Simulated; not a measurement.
`C[O][Ga]([SH])[O][SiH3]` + `COB(F)F` → `C[O][Ga]([F])[SH]` + `COB(F)O[SiH3]`  (redistribution)

Computed with an electronic-structure code on PBE0-D4/def2-TZVP structures; ΔE is electronic, products minus reactants. CCSD(T)/CBS is the MP2 limit (def2-TZVPP, def2-QZVPP) plus CCSD(T) − MP2 in def2-TZVPP, frozen cores. Functionals use def2-TZVPP. For Ga outer-core shells are correlated without core-valence functions, which leaves a few kJ/mol of doubt a bond. Scalar relativity is left out up to krypton. One conformer a species, not always the lowest.

```csv
level,ΔE (kJ/mol),difference from CCSD(T)/CBS
PBE-D4,-4.9,-4.9
PBE0-D4,-2.2,-2.2
PBE,-8.2,-8.2
HF/def2-TZVPP,-2.6,-2.6
SCS-MP2/def2-TZVPP,0.7,0.7
CCSD/def2-TZVPP,1.0,1.0
HF/def2-QZVPP,-3.5,-3.5
MP2/def2-QZVPP,0.7,0.7
HF/CBS(def2),-3.7,-3.7
CCSD/CBS(def2),-0.5,-0.5
CCSD(T)/CBS,0.0,0
```

Largest T1 diagnostic among the species: 0.014.

In def2-TZVPP, CCSD(T) changes the Hartree–Fock value by +4.0 kJ/mol (the triples alone add +0.5 kJ/mol) and MP2 changes it by +4.5 kJ/mol. The D4 term adds +5.2 kJ/mol with B3LYP and +3.1 kJ/mol with PBE0; it sums over pairs of atoms, weighted by their polarisabilities, and B3LYP, whose exchange is more repulsive, gets the larger term.

B3LYP here is the variant with VWN-RPA as its local correlation; programs differ in this.

CCSD(T)/CBS has its own doubt, a few kJ/mol and more with outer-core shells, so smaller differences from it don't rank the levels.

Wall times of runs on species here (8 to 13 atoms): PBE-D4/def2-TZVPP single point (4 runs), 2.5 to 3.8 s each on 2 to 4 threads, plus one NVIDIA H100 GPU for one of the runs; PBE0-D4/def2-TZVP vibrational analysis (3 runs), 81 s to 3.4 min each on 2 to 4 threads, plus one NVIDIA H100 GPU for one of the runs. They ran on AMD EPYC 7R13 or Arm Neoverse V1 (where recorded). Some hosts and some GPUs were shared with other jobs. The program was a development build.
